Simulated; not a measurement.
All-electron atom: Mg+ in [Ne] 3s1. All-electron calculation, scalar-relativistic Kohn-Sham, LDA (Slater exchange, Perdew-Wang correlation), spin-polarised, spherical densities, point nucleus; open shells are filled with parallel spins first. Program: a radial shooting solver on a logarithmic mesh with Libxc functionals.

Unscreened Slater integrals over Kohn-Sham orbitals (hartree). They are taken over the spin-up orbitals.

integral       value
F0(3s,3s)    0.32806
F0(3s,2p)    0.43561
G1(3s,2p)   0.028399
F0(3s,2s)    0.43468
G0(3s,2s)   0.022043
F0(3s,1s)    0.46890
G0(3s,1s)  0.0095264
F0(2p,2p)     1.3434
F2(2p,2p)    0.60534
F0(2p,2s)     1.3137
G1(2p,2s)    0.78730
F0(2p,1s)     1.9260
G1(2p,1s)    0.23953
F0(2s,2s)     1.2985
F0(2s,1s)     1.8469
G0(2s,1s)    0.14141
F0(1s,1s)     7.1816

Cost: the calculation behind this needed 0.09 s (wall time) on one thread (processor not recorded).
